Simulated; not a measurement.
Reactions of GaH$_{6}$NO$_{2}$Si (`[NH2][GaH][O][SiH2]O`).

Gas-phase electronic energies from the program, PBE0-D4/def2-TZVP geometries. CCSD(T)/CBS is the MP2 limit (def2-TZVPP, def2-QZVPP) plus CCSD(T) − MP2 in def2-TZVPP, frozen cores. This one scheme is used for every species. DFT in def2-TZVPP. For Ga outer-core shells are correlated without core-valence functions, which leaves a few kJ/mol of doubt a bond. Scalar relativity is left out up to krypton. One conformer a species, not always the lowest.

```csv
reaction,B2PLYP (kcal/mol)
`[NH2][GaH][O][SiH2]O` + `CSC(C)F` → `CS[SiH2]O` + `CC(F)[O][GaH][NH2]`,15.2
`[NH2][GaH][O][SiH2]O` + `C=C[SiH](O)O` → `C=C[SiH](O)O[SiH2]O` + `[NH2][GaH][OH]`,1.9
`[NH2][GaH][O][SiH2]O` + `CC(F)OCO` → `CC(F)[O][GaH][NH2]` + `OCO[SiH2]O`,6.5
`[NH2][GaH][O][SiH2]O` + H₂ → `[NH2][GaH][O][SiH3]` + H₂O,22.8
`[NH2][GaH][O][SiH2]O` + `NC=O` → `O=CN[SiH2]O` + `[NH2][GaH][OH]`,15.2
`[NH2][GaH][O][SiH2]O` + `ClC[SiH2]Cl` → `[NH2][GaH][CH2]Cl` + `O[SiH2]O[SiH2]Cl`,-5.8
`[NH2][GaH][O][SiH2]O` + silanol → `[NH2][GaH][O][SiH3]` + `O[SiH2]O`,0.2
`[NH2][GaH][O][SiH2]O` + H₂O → `[NH2][GaH][OH]` + `O[SiH2]O`,4.7
`[NH2][GaH][O][SiH2]O` + `[CH3][AlH][OH]` → `[CH3][AlH][O][SiH2]O` + `[NH2][GaH][OH]`,0.1
`[NH2][GaH][O][SiH2]O` + H₂ → `[NH2][GaH2]` + `O[SiH2]O`,14.4
```

Q: Give the CCSD(T)/CBS values in the same order. (An estimate is asked.)

A: the program gave: 15.7, 1.3, 6.7, 22.9, 14.1, -6.6, 0.7, 6.2, 0.4, 15.6 kcal/mol.

Largest T1 diagnostic: 0.016, for `NC=O`.

Wall-clock times of runs on species here (2 to 13 atoms): CCSD(T)/def2-QZVPP single point (3 runs), 0.15 to 34 s each on 2 to 4 threads; PBE0-D4/def2-TZVP vibrational analysis (16 runs), 0.15 s to 4 min each on 2 to 4 threads, plus one NVIDIA H100 GPU for one of the runs. They ran on various AMD EPYC, Arm Neoverse and Intel Xeon processors (where recorded). Some hosts and some GPUs were shared with other jobs. The program was a development build.
